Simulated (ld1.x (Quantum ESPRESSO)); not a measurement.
## Pseudopotential generation for Ra: ultrasoft, PBE, scalar-relativistic.

- Element: Ra
- Generator: ld1.x (Quantum ESPRESSO) 7.5
- Type: ultrasoft
- Functional: PBE
- Relativity: scalar-relativistic
- Frozen core: [Xe] 4f14 5d10
- Valence charge: 10
- Reference configuration: 6s2 6p6 6d0 7s2 7p0
- Partial waves: 6s (bound): rcut 2.15, rcutus 2.45 bohr; 7s (bound): rcut 2.15, rcutus 2.45 bohr; 6p (bound): rcut 2.80, rcutus 3.45 bohr; 7p (bound, empty): rcut 2.80, rcutus 3.45 bohr; 6d (bound, empty): rcut 3.80, rcutus 4.40 bohr; 6d channel at 0.75 Ry: rcut 3.80, rcutus 4.40 bohr
- Local potential: all-electron potential smoothed inside 3.05 bohr (lloc = -2)
- Core correction: a·sin(br)/r model core inside 1.85 bohr
- Augmentation charge: built from norm-conserving waves at rcut, not smoothed further

Task: Is the overlap operator S = 1 + Σ q|β⟩⟨β| positive definite (Bessel basis up to 400 Ry)?

Result: No: its lowest eigenvalue is -42.402, in the d channel, so the generalised eigenproblem breaks down once the basis is large enough.

Its largest configuration-test error is +516 meV (6s2 6p6 6d0 7s1 7p0). Test run stopped at test 2 of 7 (negative rho).

A Bessel basis up to 400 Ry misses an occupied level by 0.46 Ry, so cutoffs and ghosts were not judged. Its overlap operator is not positive definite in a basis up to 400 Ry (lowest eigenvalue d -42.40), so the file is unfit for use: the generalised eigenproblem breaks down once the basis is large enough, and its test numbers describe a broken file. The potential misses its own reference levels by up to 1.4 eV, so it is not fit for use.

Time and hardware: the calculation behind this took 2.2 s (wall time) on one thread (processor not recorded).
